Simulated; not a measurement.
Reactions of C$_{2}$H$_{3}$FSi (`FC#C[SiH3]`).

Isolated molecules relaxed with PBE0-D4/def2-TZVP; ΔE leaves out vibrations. CCSD(T)/CBS adds triple-zeta CCSD(T) − MP2 to the extrapolated MP2 energy (def2 sets, frozen cores). This one scheme is used for every species, atoms too. Functionals use def2-TZVPP. No spin–orbit coupling; open shells (•) take unrestricted orbitals. Spin–orbit coupling would lower the free atoms: a little for C, F, Si. def2 core potentials past Kr. Bonds to Br, Se, Te are less sure, by a few kJ/mol each and by 10 to 20 or more in all where they break to atoms, as the def2 sets lack core-valence functions. Scalar relativity is left out up to krypton. One conformer a species, not always the lowest. Close contacts that the SMILES don't draw, and that count in the energies: O···B 1.68 Å in `BCO`.

| reaction | B2PLYP (kJ/mol) | CCSD(T)/CBS(def2) (kJ/mol) |
| --- | --- | --- |
| `FC#C[SiH3]` + H₂S → `[SiH3]C#CS` + H–F | -92 | -101 |
| `FC#C[SiH3]` + H₂Se → `FC#C[SeH]` + SiH₄ | 86 | 90 |
| `FC#C[SiH3]` + `OB(F)[SiH3]` → `OB(F)[SiH2][SiH3]` + `C#CF` | 39 | 34 |
| `FC#C[SiH3]` + H₂Te → `FC#C[TeH]` + SiH₄ | 68 | 66 |
| `FC#C[SiH3]` + `BCO` → `BCO[SiH3]` + `C#CF` | -44 | -42 |
| `FC#C[SiH3]` + `NC1=C[SiH2]1` → `NC1=C[SiH]1[SiH3]` + `C#CF` | 44 | 39 |
| `FC#C[SiH3]` → `FC1=C[SiH2]1` | -11 | -18 |
| `FC#C[SiH3]` + `ClC[TeH]` → `[SiH3][Te]CCl` + `C#CF` | -10 | -17 |
| `FC#C[SiH3]` → 2 C• + F• + 3 H• + Si• | 2566 | 2582 |
| `FC#C[SiH3]` + HBr → `[SiH3]Br` + `C#CF` | -46 | -49 |

Largest T1 diagnostic: 0.014, for `OB(F)[SiH2][SiH3]`.

Wall-clock times of runs on species here (2 to 12 atoms): PBE0-D4/def2-TZVPP single point (21 runs), 0.15 to 6.5 s each; PBE0-D4/def2-TZVP relaxation (21 runs), 0.6 to 89 s each; CCSD(T)/def2-TZVPP single point (21 runs), 0.25 s to 3.7 min each; PBE0-D4/def2-TZVP vibrational analysis (19 runs), 1.2 s to 2.4 min each. They ran on 2 to 4 threads of various AMD EPYC, Arm Neoverse and Intel Xeon processors (where recorded). Some hosts were shared with other jobs. The program was a development build.
